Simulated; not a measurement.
Basis-set extrapolation for `NC(O)(F)[SiH2]O` (PBE0-D4/def2-TZVP geometry, frozen core). Multiplicity 1, RHF reference.

```tsv
	def2-TZVPP	def2-QZVPP
HF	-634.118314	-634.143336
MP2 correlation	-1.230318	-1.330495
CCSD(T) correlation	-1.305903	not run
```

Energies in hartree. Use E(X) = E(∞) + A·exp(−7.88·√X) for Hartree–Fock and E(X) = E(∞) + B·X^(−2.97) for correlation, with X = 3 and 4, and add CCSD(T) minus MP2 of the smaller set to the MP2 limit.

Problem. What is the CCSD(T) energy at the basis-set limit?

Solution. HF limit: -634.143336 + (-0.025022) × 0.13774 = -634.14678. MP2 limit: -1.330495 + (-0.100177) × 0.74074 = -1.40470. Higher-order term: -1.305903 − (-1.230318) = -0.07559. Total: -635.62707 hartree, 127.3 kcal/mol below CCSD(T)/def2-TZVPP.

Wall times of runs on this molecule (12 atoms): PBE0-D4/def2-TZVPP single point, 8 s; CCSD(T)/def2-TZVPP single point, 7.6 min. They ran on 4 threads of Intel Xeon at 2.5 GHz. The hosts were shared, so the times are rough. The program was a development build.
